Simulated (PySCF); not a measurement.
Question: Write Cartesian coordinates for `CCSS/C=C/C=O` as optimised with GFN2-xTB.

Answer: 
```xyz
16
C5H8OS2 angstrom
C     -2.031   -0.282   -0.770
C     -2.434    0.959   -0.002
S     -1.042    2.138    0.205
S      0.178    1.124    1.488
C      1.287    0.328    0.403
C      2.225   -0.534    0.810
C      3.136   -1.171   -0.124
O      3.992   -1.965    0.176
H     -1.280   -0.850   -0.223
H     -1.629   -0.015   -1.745
H     -2.900   -0.919   -0.916
H     -3.183    1.537   -0.540
H     -2.807    0.719    0.993
H      1.166    0.595   -0.638
H      2.333   -0.789    1.854
H      2.981   -0.867   -1.180
```

Any rigid rotation of these coordinates is as good. Atoms count from 1 in this order. The C–S distances run from 1.743 Å (S4–C5, drawn single) to 1.836 Å (C2–S3, drawn single), a spread of 0.093 Å. S3 (disulfide sulfur) is bent (angle 101.8°). Of the pairs four or more bonds apart, H14···H16 is among the closest relative to their van der Waals radii: 2.39 Å, 100 % of the sum of Bondi's values. The 3 C–C bonds span 1.338 Å (C5=C6, drawn double) to 1.514 Å (C1–C2, drawn single), a spread of 0.176 Å.

Bonds between heavy atoms (Å): C1–C2 1.514, C2–S3 1.836, S3–S4 2.040, S4–C5 1.743, C5=C6 1.338, C6–C7 1.452, C7=O8 1.206.

Computed geometry: GFN2-xTB, gas phase.

Point group: C1 (no symmetry element, even within 0.4 Å). Stationary, but not proved a minimum. One conformer, not necessarily the lowest (C1–C2–S3–S4 -69°, C2–S3–S4–C5 94°, S3–S4–C5–C6 -175°, C5–C6–C7–O8 -179°).

Time and hardware: the TDDFT CAM-B3LYP/def2-SVPD run behind this (16 atoms in its input) took 2 min of wall time on one thread of AMD EPYC, with a peak memory of 1.1 GiB. The host was shared, so the time is rough.
